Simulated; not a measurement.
Results of a calculation; reference values are marked as such.
Neutral roentgenium inside a hard spherical wall (all orbitals vanish at R), configuration held at [Rn] 5f14 6d10 7s1 and not refilled when levels cross. Code: a radial shooting solver on a logarithmic mesh with Libxc functionals. Model: scalar-relativistic Kohn-Sham, PBE, spin-unpolarised, spherical densities, finite nucleus; Fermi nuclear charge, rms radius 6.05 fm (estimated from 0.836 A^(1/3) + 0.57 fm). Eigenvalues in eV, with the zero of energy where the potential of the charges vanishes at infinity; a dash marks a level that is unbound or too diffuse for the functional's potential to be trusted. A positive occupied level is held by the wall or, in an anion where self-interaction has pushed it up, behind a barrier. The pressure on the wall is -dE/dV.

R (bohr)  E (hartree)  kinetic (hartree)    e(5f)    e(6p)   e(7s)   e(6d)  e(7p, empty)  e(7d, empty)  pressure (GPa)
free      -45781.1493          60104.984  -63.126  -56.111  -8.320  -6.366             -             -               0
20        -45781.1493          60104.984  -63.126  -56.111  -8.320  -6.366             -             -        < 0.0001
15        -45781.1493          60104.984  -63.126  -56.111  -8.320  -6.366        -0.778         1.515        < 0.0001
12        -45781.1493          60104.984  -63.125  -56.111  -8.320  -6.366        -0.737         2.190        < 0.0001
10        -45781.1492          60104.985  -63.120  -56.106  -8.316  -6.362        -0.629         3.081         0.00166
7         -45781.1453          60105.023  -62.925  -55.917  -8.159  -6.192         0.278         6.924           0.276
6         -45781.1320          60105.128  -62.491  -55.500  -7.793  -5.822         1.417        10.314            1.68
5         -45781.0706          60105.534  -61.159  -54.245  -6.599  -4.699         4.188        16.997            11.4
3         -45778.9064          60115.770  -44.093  -39.277  14.479  10.797        40.160        76.853            1100
1.5       -45699.3121          60425.379   93.653   113.28  370.93  212.16        496.30        617.01          271000

Timing: 10 timed runs behind this took 0.24 to 0.35 s of wall time each (median 0.3 s), on one thread (processor not recorded).
